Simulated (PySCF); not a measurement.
Compound: C9H10.
Numbering: `[CH2:1]=[CH:2]/[CH:3]=[CH:4]/[C:5](=[CH2:6])[C:7]#[C:8][CH3:9]` (hydrogens: H10, H11 on C1; H12 on C2; H13 on C3; H14 on C4; H15, H16 on C6; H17, H18, H19 on C9)

Cartesian coordinates in Å at the PBE0-D3(BJ)/def2-SVP level; atoms count from 1:
```
atom  x, y, z in Å
C1    -1.581    3.125   -0.632
C2    -1.673    1.808   -0.872
C3    -0.758    0.822   -0.338
C4    -0.853   -0.501   -0.581
C5     0.053   -1.522   -0.057
C6    -0.123   -2.828   -0.359
C7     1.134   -1.106    0.789
C8     2.042   -0.734    1.505
C9     3.132   -0.303    2.362
H10   -0.784    3.530   -0.001
H11   -2.294    3.836   -1.056
H12   -2.483    1.433   -1.509
H13    0.057    1.181    0.302
H14   -1.664   -0.872   -1.219
H15    0.549   -3.595    0.029
H16   -0.948   -3.143   -1.003
H17    3.719   -1.163    2.721
H18    3.818    0.370    1.823
H19    2.755    0.239    3.243
```

Computed with PySCF, TDDFT B3LYP/def2-SVPD, vertical, gas phase, core orbitals frozen in the response.

Transition dipole moments from the ground state, in atomic units and in the frame of the coordinates above (overall signs are arbitrary), for the states with f of 0.002 or more among the lowest 10:

```
state  E (eV)      μx      μy      μz
   S1   4.446  -0.395   2.368   0.026
   S2   4.649   0.564  -1.000   0.279
   S4   5.373  -0.907   0.553  -0.587
   S7   5.995  -0.080  -0.017   0.112
   S9   6.149   0.269   0.753   0.292
  S10   6.247  -0.017  -0.668  -0.095
```

Problem. Work out the oscillator strengths.

Solution. f = (2/3) ΔE |μ|² with ΔE in hartree (27.2114 eV).

```csv
state,|μ|² (au),|μ| (D),f
S1,5.765,6.10,0.628
S2,1.396,3.00,0.159
S4,1.474,3.09,0.194
S7,0.019,0.35,0.003
S9,0.725,2.16,0.109
S10,0.456,1.72,0.070
```

Problem. What angle do the transition dipoles of S4 and S9 make?

Solution. |cos θ| = |μa·μb| / (|μa| |μb|) = 0.00, so θ ≈ 90° (taken between 0 and 90°, since the signs are arbitrary).

Problem. How is the summed strength of these states shared among x, y and z?

Solution. (2/3) Σ ΔE μα² gives 0.173 for x, 0.919 for y and 0.070 for z, 1.163 in all.

Problem. What peak molar absorption coefficient would the strongest computed level give as a lone Gaussian band 0.5 eV wide at half height?

Solution. ε(max) = 2.175×10⁸ f / FWHM, with the width in cm⁻¹. S1: 2.175×10⁸ × 0.6279 / 4033 ≈ 34000 L mol⁻¹ cm⁻¹.

The vertical ionisation energy (ΔSCF) is 7.73 eV, 1.48 eV above S10.

On Arm Neoverse N1, one thread, no GPU, shared host with 64 logical CPUs at a one-minute load of 60, this took 7.5 min of wall time and 1.0 GiB of memory at its peak.

One conformer stands for the species.
